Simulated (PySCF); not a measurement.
## Löwdin shares of the frontier orbitals

Zr(OH)2(OMe)2, C₂H₈O₄Zr (singlet state).
Geometry (PBE0-D3(BJ)/def2-SVP, Å), atoms numbered from 1 in this order:
```
atom  x, y, z in Å
Zr1    0.7596   -0.3922    0.2758
O2     1.1743   -0.6705    2.1399
H3     1.4054   -0.8149    3.0546
O4     2.1921   -1.0680   -0.8266
H5     2.8971   -1.3932   -1.3816
O6     0.5243    1.4939   -0.0462
C7     0.3306    2.8463   -0.2303
H8     0.2686    3.3792    0.7367
H9    -0.6062    3.0471   -0.7822
H10    1.1601    3.2960   -0.8065
O11   -0.8849   -1.2978   -0.1678
C12   -2.0569   -1.9770   -0.4242
H13   -2.4509   -2.4601    0.4892
H14   -1.9055   -2.7685   -1.1812
H15   -2.8405   -1.2966   -0.8055
```

Computed, not measured: TDDFT PBE0/def2-SVPD, vertical, gas phase, core orbitals frozen in the response, def2 core potentials past Kr (PySCF). Spin–orbit coupling is left out.

Frontier orbitals with the atoms that hold most of them (Löwdin shares over 4%, at most four atoms; ? is withheld):

| orbital | ε (eV) | atoms |
| --- | --- | --- |
| LUMO+2 | 0.64 | Zr1 54%, C7 8%, O2 5%, O11 5% |
| LUMO+1 | 0.60 | Zr1 55%, O4 12%, O2 12%, H5 9% |
| LUMO | ? | ? |
| HOMO | -7.69 | ? |
| HOMO-1 | -7.91 | O6 27%, O11 24%, O4 9%, O2 8% |
| HOMO-2 | -7.93 | O11 30%, O6 27%, C12 8%, C7 8% |
| HOMO-3 | -8.34 | O11 26%, O6 25%, C12 8%, Zr1 8% |

Which atoms hold the HOMO, and with what shares?

O6 (bonded to C and Zr) 32%; O11 (bonded to C and Zr) 32%; C7 (bonded to O and 3 H) 8%; C12 (bonded to O and 3 H) 8%. By element: oxygen 64% or more, carbon 16%.

Give the leading atoms of the LUMO.

Zr1 (bonded to 4 O) 58%; O2 (bonded to Zr and H) 8%; O4 (bonded to Zr and H) 7%. By element: zirconium 58%, oxygen 15% or more.

What is the LUMO energy, and the HOMO–LUMO gap?

ε(LUMO) = -0.07 eV; the gap is 7.61 eV (0.2798 hartree).

The HOMO–LUMO gap is 7.61 eV. Where does the response calculation put the lowest singlet, and from which orbitals?

S1 is at 6.57 eV (f = 0.0000), 1.04 eV below the gap, made of HOMO→LUMO (94%). Without the coupling terms of the response equations the lowest excitation would equal the gap.

For S1 the Löwdin share of zirconium is at most 8% in HOMO and 58% in LUMO (ligand-to-metal charge transfer by this measure).

Next come S2 at 6.75 eV (f 0.0000), HOMO-1→LUMO (93%); S3 at 6.79 eV (f 0.0005), HOMO-2→LUMO (92%); S4 at 6.93 eV (f 0.0003), HOMO→LUMO+4 (88%); S5 at 7.03 eV (f 0.0069), HOMO-2→LUMO+4 (31%), HOMO→LUMO+5 (28%), HOMO→LUMO+3 (28%).

Run time: the TDDFT PBE0/def2-SVPD run behind this (15 atoms in its input) took 6.5 min (wall time) on one thread of AMD EPYC, with a peak memory of 1.1 GiB. The host was shared, so the time is rough.
